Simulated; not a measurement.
Coupled-cluster run, C2H6Cl2O3Si2 (`O[SiH](Cl)/C=C\[Si](O)(O)Cl`).

```yaml
crystal:
  periodic: [false, false, false]
  atoms:
    - {symbol: O, position_ang: [-1.956766, -0.893691, 0.278953]}
    - {symbol: Si, position_ang: [-1.273132, -0.479483, 1.688101]}
    - {symbol: Cl, position_ang: [-2.310512, 1.025836, 2.641661]}
    - {symbol: C, position_ang: [0.473165, 0.154985, 1.546042]}
    - {symbol: C, position_ang: [1.212417, 0.424385, 0.464256]}
    - {symbol: Si, position_ang: [0.792797, 0.276269, -1.330124]}
    - {symbol: O, position_ang: [0.942911, -1.213734, -1.969091]}
    - {symbol: O, position_ang: [-0.757038, 0.745650, -1.594245]}
    - {symbol: Cl, position_ang: [2.072632, 1.535225, -2.335410]}
    - {symbol: H, position_ang: [-1.818563, -0.291486, -0.467717]}
    - {symbol: H, position_ang: [-1.323498, -1.660539, 2.572468]}
    - {symbol: H, position_ang: [0.944324, 0.332770, 2.515986]}
    - {symbol: H, position_ang: [2.224825, 0.796848, 0.630993]}
    - {symbol: H, position_ang: [1.818900, -1.565587, -2.133048]}
    - {symbol: H, position_ang: [-1.042472, 0.812534, -2.508835]}
basis:
  gaussian: {orbitals: def2-TZVPP}
correlation: {method: ccsd_t}
```

```sh
$ dft run in.yaml --threads 3 --pin off --events-out ev --progress --plain --backend cuda
```

Output of the program, abridged:

```
Functional definition: HF
2455 factors; integrals over basis functions are off by at most 9.7e-4 eV
mean field evaluation 1: about -49003.8533 eV, gradient 6.1e1 eV
mean field evaluation 2: about -49004.3765 eV, gradient 6.2e1 eV
mean field evaluation 4: about -49011.5278 eV, gradient 4.9e0 eV
mean field evaluation 8: about -49011.6347 eV, gradient 3.1e-1 eV
mean field -49011.63514960 eV, -1801.1443704684 hartree, gradient 5.7e-6 eV, S^2 0.000000; 0 other end points of the search recorded, 0 dependent functions left out; unrestricted orbitals would lower it
25 core orbitals not correlated: weight in the atoms' cores, before any rotation towards them, 1.000 or more for the frozen orbitals, at most 0.000 for the correlated occupied ones
reference -49011.63514960 eV, -1801.1443704684 hartree; 27, 27 occupied and 355, 355 virtual orbitals, 2455 factors
second order -44.68767010 eV of doubles, -0.00000000 eV of singles
cycle   1  -45.14922621 eV  change   -4.6e-1 eV  update   1.4e-1
cycle   2  -46.12502181 eV  change   -9.8e-1 eV  update   3.9e-2
cycle   3  -46.34499529 eV  change   -2.2e-1 eV  update   2.0e-2
cycle   4  -46.32267464 eV  change    2.2e-2 eV  update   4.7e-3
cycle   5  -46.31985097 eV  change    2.8e-3 eV  update   2.2e-3
cycle   6  -46.32162368 eV  change   -1.8e-3 eV  update   6.3e-4
cycle   7  -46.32148399 eV  change    1.4e-4 eV  update   2.7e-4
cycle   8  -46.32134871 eV  change    1.4e-4 eV  update   8.3e-5
cycle   9  -46.32138370 eV  change   -3.5e-5 eV  update   3.7e-5
perturbative correction -1.93382726 eV, -0.0710668410 hartree
Total energy: -49059.89036056 eV, -1802.9177167625 hartree
```

Hardware: 3 threads of an AMD EPYC 7R13 on a shared host and a share of an NVIDIA H100 80 GB. Wall time 32 s, peak host memory 1.7 GiB.

MP2 recovers 92.6 % of the CCSD(T) correlation energy and the triples give 4.0 %; T1 = 0.0114.
